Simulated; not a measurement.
Molecular dynamics of GaH₆NOSi

Input:

```yaml
crystal:
  periodic: [false, false, false]
  atoms:
    - { symbol: "N", position_ang: [-1.099557, 1.123052, -1.483094] }
    - { symbol: Ga, position_ang: [0.481861, 1.048155, -0.632585] }
    - { symbol: O, position_ang: [0.377597, 0.12782, 0.938075] }
    - { symbol: Si, position_ang: [0.51077, -1.612288, 1.598964] }
    - { symbol: H, position_ang: [-1.255635, 1.568007, -2.380737] }
    - { symbol: H, position_ang: [-1.947183, 0.702806, -1.11604] }
    - { symbol: H, position_ang: [1.818779, 1.681542, -1.066314] }
    - { symbol: H, position_ang: [-0.902648, -2.008344, 1.947178] }
    - { symbol: H, position_ang: [0.78286, -2.466522, 0.381401] }
    - { symbol: H, position_ang: [1.233146, -0.164216, 1.813152] }
basis:
  gaussian: { orbitals: def2-SVP }
hamiltonian:
  xc: r2scan
  dispersion: d4
md:
  timestep: 0.5
  n_steps: 187
  ensemble: nve
  temperature: 100.0
  initial_velocities: maxwell_boltzmann
  seed: 11132
```

Launched with:

```bash
$ dft run input.yaml --threads 2 --pin off --max-ram 3072MiB --backend cpu --events-out ev --progress --plain --runs-dir out
```

It starts at the highest image of a converged band. Of that band: Neighbouring images differ by up to 2.0 eV, so the band resolves the path poorly. A vibrational analysis at the climbing image gives one clearly imaginary mode, 1434i cm⁻¹, and a faint second one (33i cm⁻¹) that may be numerical noise or a soft torsion: probably a first-order saddle point.

Output, in part (step lines, the closing report, with atoms numbered from 0):

```
md step     0: t =     0.00 fs  T =   100.0 K  F+E_penalty+E_count = -63874.53671548 eV  E_kin = 0.103408 eV  conserved = -63874.43330748 eV  (28 SCF iters)
md step     1: t =     0.50 fs  T =    99.7 K  F+E_penalty+E_count = -63874.53634400 eV  E_kin = 0.103047 eV  conserved = -63874.43329712 eV  (32 SCF iters)
md step     2: t =     1.00 fs  T =    98.1 K  F+E_penalty+E_count = -63874.53469022 eV  E_kin = 0.101424 eV  conserved = -63874.43326602 eV  (32 SCF iters)
md step     3: t =     1.50 fs  T =    95.8 K  F+E_penalty+E_count = -63874.53224725 eV  E_kin = 0.099025 eV  conserved = -63874.43322234 eV  (32 SCF iters)
md step     4: t =     2.00 fs  T =    93.4 K  F+E_penalty+E_count = -63874.52971104 eV  E_kin = 0.096536 eV  conserved = -63874.43317484 eV  (32 SCF iters)
md step     5: t =     2.50 fs  T =    91.6 K  F+E_penalty+E_count = -63874.52783507 eV  E_kin = 0.094704 eV  conserved = -63874.43313111 eV  (32 SCF iters)
md step     6: t =     3.00 fs  T =    91.1 K  F+E_penalty+E_count = -63874.52731522 eV  E_kin = 0.094221 eV  conserved = -63874.43309388 eV  (32 SCF iters)
md step     7: t =     3.50 fs  T =    92.5 K  F+E_penalty+E_count = -63874.52874918 eV  E_kin = 0.095689 eV  conserved = -63874.43306028 eV  (32 SCF iters)
[... lines left out ...]
Total energy: -63877.00078721 eV, -2347.4364815439 hartree
Atom 0 at    -1.108511     1.131412    -1.512100 Å, force     0.629197    -0.149722     0.557944 eV/Å
Atom 1 at     0.462943     1.081601    -0.628639 Å, force     0.111986    -0.750422     0.586949 eV/Å
Atom 2 at     0.512088    -0.096141     0.786745 Å, force     0.064091     0.096887    -0.407439 eV/Å
Atom 3 at     0.477305    -1.511184     1.615640 Å, force     0.253849    -2.188939     1.921431 eV/Å
Atom 4 at    -1.232449     1.684549    -2.351938 Å, force    -0.414961    -0.105065     0.101979 eV/Å
Atom 5 at    -1.905626     0.646018    -1.110158 Å, force    -0.168956     0.202377    -0.464720 eV/Å
Atom 6 at     1.781890     1.810251    -0.930322 Å, force     0.010842     0.076374    -0.007560 eV/Å
Atom 7 at    -0.906314    -1.868842     2.233751 Å, force     0.666134     0.766940    -0.210067 eV/Å
Atom 8 at     0.633664    -2.881830     0.871623 Å, force     0.283472     1.189019    -0.125985 eV/Å
Atom 9 at     1.588893    -1.768740     2.933113 Å, force    -1.435652     0.862551    -1.952533 eV/Å
Dipole moment:    -0.246641     0.504656    -0.592354 e Å
```

The steps, from the saved trajectory:

```csv
time (fs),T (K),potential energy less start (eV),conserved less start (meV/atom)
0.0,100,0.000,0.00
3.0,91,0.009,0.02
6.0,152,-0.053,0.06
9.0,520,-0.433,0.12
12.0,1491,-1.439,-0.02
15.0,2512,-2.497,-0.34
18.0,2493,-2.477,-0.24
21.0,1805,-1.764,-0.08
24.0,1132,-1.067,-0.01
27.0,852,-0.777,0.06
30.0,1197,-1.136,-0.16
33.0,1255,-1.195,-0.08
36.0,1634,-1.591,-0.50
39.0,1393,-1.338,-0.11
42.0,1005,-0.936,-0.01
45.0,1417,-1.362,0.07
48.0,2563,-2.552,-0.50
51.0,2025,-1.994,-0.41
54.0,1477,-1.428,-0.40
57.0,1363,-1.309,-0.26
60.0,661,-0.579,0.11
63.0,1066,-1.000,-0.10
66.0,1902,-1.866,-0.24
69.0,2052,-2.022,-0.32
72.0,1979,-1.943,0.02
75.0,2273,-2.251,-0.40
78.0,1392,-1.337,-0.05
81.0,641,-0.558,0.08
84.0,732,-0.655,-0.16
87.0,1012,-0.940,0.24
90.0,2365,-2.348,-0.53
93.0,2555,-2.541,-0.24
```

The run went to its last step. The conserved energy stayed within 0.82 meV per atom of its start (net change -0.2 meV per atom), so the integration is sound. The system heated up, since it started high on the potential surface and ran downhill. A run of 0.093 ps of so small a system gives no equilibrium averages. The orbitals stay closed-shell, which can raise the energy where a bond breaks towards radicals; this wasn't checked here.

The step under study would form O3–H10 and break Si4–H10. These pairs go: O3–H10 1.26 → 2.93 Å, Si4–H10 1.63 → 1.74 Å. In the last frame they stand as before the step (other bonds may differ from the relaxed reactants and products). These pairs come and go: their bonding changes 8 times, last at 80 of 94 fs, so the outcome isn't settled. It ends as one piece, GaH6NOSi. Pairs count as bonded within 1.25 times the sum of covalent radii (0.12 Å more for H–H).

Last frame:

```xyz
10
Properties=species:S:1:pos:R:3
N -1.109 1.131 -1.512
Ga 0.463 1.082 -0.629
O 0.512 -0.096 0.787
Si 0.477 -1.511 1.616
H -1.232 1.685 -2.352
H -1.906 0.646 -1.110
H 1.782 1.810 -0.930
H -0.906 -1.869 2.234
H 0.634 -2.882 0.872
H 1.589 -1.769 2.933
```

Run time: 13 min on 2 threads of Arm Neoverse V1 (shared host), peak memory 0.17 GiB.
